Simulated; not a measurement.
Reactions of `C[O][Sn]([F])([F])[O]C`.

Isolated molecules relaxed with PBE0-D4/def2-TZVP; ΔE leaves out vibrations. CCSD(T)/CBS is the MP2 limit (def2-TZVPP, def2-QZVPP) plus CCSD(T) − MP2 in def2-TZVPP, frozen cores. This one scheme is used for every species. DFT in def2-TZVPP. Elements past krypton have def2 core potentials. For In, Sc, Sn outer-core shells are correlated without core-valence functions, which leaves a few kJ/mol of doubt a bond. Scalar relativity is left out up to krypton. Each species was taken in one conformer, which may not be the lowest.

| reaction | CCSD/CBS(def2) (eV) | PBE-D4 (eV) | ωB97X-V (eV) | B2PLYP (eV) |
| --- | --- | --- | --- | --- |
| `C[O][Sn]([F])([F])[O]C` + `OCc1ccccc1` → `C[O][Sn]([F])([F])[c]1ccccc1` + `COCO` | 0.18 | 0.12 | 0.14 | 0.15 |
| `C[O][Sn]([F])([F])[O]C` + `[CH3][In]([F])[c]1ccccc1` → `C[O][Sn]([F])([F])[c]1ccccc1` + `C[O][In]([CH3])[F]` | -0.30 | -0.34 | -0.32 | -0.32 |
| `C[O][Sn]([F])([F])[O]C` + `[OH][Sc]([OH])[OH]` → `C[O][Sn]([OH])([F])[F]` + `C[O][Sc]([OH])[OH]` | -0.11 | -0.13 | -0.11 | -0.14 |
| `C[O][Sn]([F])([F])[O]C` + `C[NH][InH2]` → `C[N](C)[InH2]` + `C[O][Sn]([OH])([F])[F]` | -0.36 | -0.37 | -0.32 | -0.33 |

(1) Give the CCSD(T)/CBS values in the same order. (Estimate.)

Largest T1 diagnostic: 0.017, for `C[N](C)[InH2]`.

## Answers

(1) The calculation gave: 0.17, -0.30, -0.11, -0.38 eV.

Wall times of runs on species here (7 to 19 atoms): PBE-D4/def2-TZVPP single point (11 runs), 2 to 13 s each on 2 to 4 threads, plus one NVIDIA H100 GPU for 4 of the runs; PBE0-D4/def2-TZVP vibrational analysis (8 runs), 69 s to 9 min each on 2 to 4 threads, plus one NVIDIA H100 GPU for 3 of the runs. They ran on various AMD EPYC and Arm Neoverse processors (where recorded). Some hosts and some GPUs were shared, and the program was a development build.
